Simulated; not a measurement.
The fermium ion Fm76+, configuration [Ne] 3s2 3p5 3d6 4s1 (not the ground configuration). All-electron calculation, scalar-relativistic Kohn-Sham, PBEsol, spin-unpolarised, spherical densities, finite nucleus; Fermi nuclear charge, rms radius 5.89 fm (estimated from 0.836 A^(1/3) + 0.57 fm). Program: a radial shooting solver on a logarithmic mesh with Libxc functionals.

Normalised radial functions P(r) = r R(r), r in bohr:

r,1s,3s
0.0006419,2.8846,0.5819
0.0009274,3.6214,0.7237
0.001351,4.5032,0.8864
0.001952,5.4670,1.0508
0.002842,6.4809,1.1961
0.004107,7.3605,1.2655
0.005981,7.9111,1.1798
0.008642,7.8228,0.8397
0.01249,6.8817,0.1651
0.01819,5.0698,-0.8167
0.02628,2.9368,-1.7059
0.03827,1.1665,-1.7898
0.05529,0.2819,-0.4120
0.08053,0.0308,1.9566
0.1164,0.0012,3.2062
0.1681,0.0000,2.2426
0.2448,0.0000,0.6576
0.3538,0.0000,0.0666
0.5152,0.0000,0.0014
0.7444,0.0000,0.0000
1.084,0.0000,0.0000

1s: eigenvalue -148680 eV, 0 radial nodes, <r> = 0.0120 bohr, 90 % of the charge inside 0.0224 bohr. 3s: eigenvalue -12606.5 eV, 2 radial nodes at r = 0.0134, 0.0593 bohr, <r> = 0.126 bohr, 90 % of the charge inside 0.184 bohr.

Cost: the calculation behind this took 0.12 s of wall time on one thread (processor not recorded).
